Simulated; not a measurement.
## Two structures, one formula

The two ends of one reaction step of C2H7AlOS, closed shell (PBE0-D4/def2-TZVP).

A:

Al1  (-0.038, 1.873, -0.055)
C2  (0.156, -0.692, 0.383)
C3  (-0.282, -1.595, -0.750)
S4  (-0.774, 2.092, -1.914)
H5  (-0.694, -0.086, 0.746)
O6  (0.572, 2.152, 1.491)
H7  (1.016, -0.072, 0.075)
H8  (0.508, -1.222, 1.271)
H9  (-0.620, -0.999, -1.600)
H10  (-1.101, -2.242, -0.434)
H11  (0.543, -2.229, -1.078)
H12  (0.713, 3.020, 1.866)
(Å)

B:

```
12
angstrom
Al 0.0815 1.2005 0.4087
C 0.5768 -0.6836 0.4255
C -0.1401 -1.5802 -0.5818
S -1.4449 2.0162 -0.9374
H -1.6832 0.8168 -1.4958
O 0.8531 2.2679 1.4738
H 1.6625 -0.7341 0.2784
H 0.4168 -1.0516 1.4464
H 0.0379 -1.2569 -1.6113
H -1.2229 -1.5787 -0.4276
H 0.1914 -2.6201 -0.5110
H 0.6712 3.2037 1.5322
```

Program: an electronic-structure code. Basis: def2-TZVPP. Cores are frozen in the correlated methods. B3LYP uses VWN-RPA correlation.

Which structure is lower at CCSD(T), and by how much? (An estimate is asked for; the value comes from the calculation.)

Computed: B, by 91.6 kJ/mol (electronic energy, against the other). By their contacts, A is a complex of AlHSO ([OH][Al][S]) + C₂H₆ (CC) and B is C₂H₇AlOS ([CH3][CH2][Al]([OH])[SH]).

All methods give the same order:

```json
{"method": "SPW92", "E(B) − E(A) (kJ/mol)": "-87.1"}
{"method": "PBE-D4", "E(B) − E(A) (kJ/mol)": "-81.9"}
{"method": "BLYP-D4", "E(B) − E(A) (kJ/mol)": "-78.6"}
{"method": "r2SCAN-D4", "E(B) − E(A) (kJ/mol)": "-85.8"}
{"method": "B97M-V", "E(B) − E(A) (kJ/mol)": "-84.6"}
{"method": "PBE0-D4", "E(B) − E(A) (kJ/mol)": "-89.9"}
{"method": "B3LYP-D4", "E(B) − E(A) (kJ/mol)": "-86.1"}
{"method": "r2SCAN0-D4", "E(B) − E(A) (kJ/mol)": "-90.8"}
{"method": "BHLYP-D4", "E(B) − E(A) (kJ/mol)": "-93.9"}
{"method": "CAM-B3LYP-D4", "E(B) − E(A) (kJ/mol)": "-95.4"}
{"method": "wB97X-V", "E(B) − E(A) (kJ/mol)": "-99.2"}
{"method": "wB97M-V", "E(B) − E(A) (kJ/mol)": "-91.8"}
{"method": "B2PLYP", "E(B) − E(A) (kJ/mol)": "-88.3"}
{"method": "PBE-QIDH", "E(B) − E(A) (kJ/mol)": "-93.9"}
{"method": "RPA on PBE", "E(B) − E(A) (kJ/mol)": "-91.9"}
{"method": "HF", "E(B) − E(A) (kJ/mol)": "-98.4"}
{"method": "MP2", "E(B) − E(A) (kJ/mol)": "-89.4"}
{"method": "CCSD", "E(B) − E(A) (kJ/mol)": "-95.7"}
{"method": "CCSD(T)", "E(B) − E(A) (kJ/mol)": "-91.6"}
```

No T1 diagnostic of these runs exceeds 0.013.

Labels in which every atom is bracketed show which atoms are joined, not bond orders.

For scale, one of the runs: CCSD(T)/def2-TZVPP, 275 basis functions, launched by `dft run in.yaml --threads 8 --pin off --events-out ev --progress --plain --max-ram 19148MiB`. Time: 71 s of wall clock on 8 CPU threads of an Intel Xeon Platinum 8259CL; the host was shared. Peak host memory: 7.3 GiB.
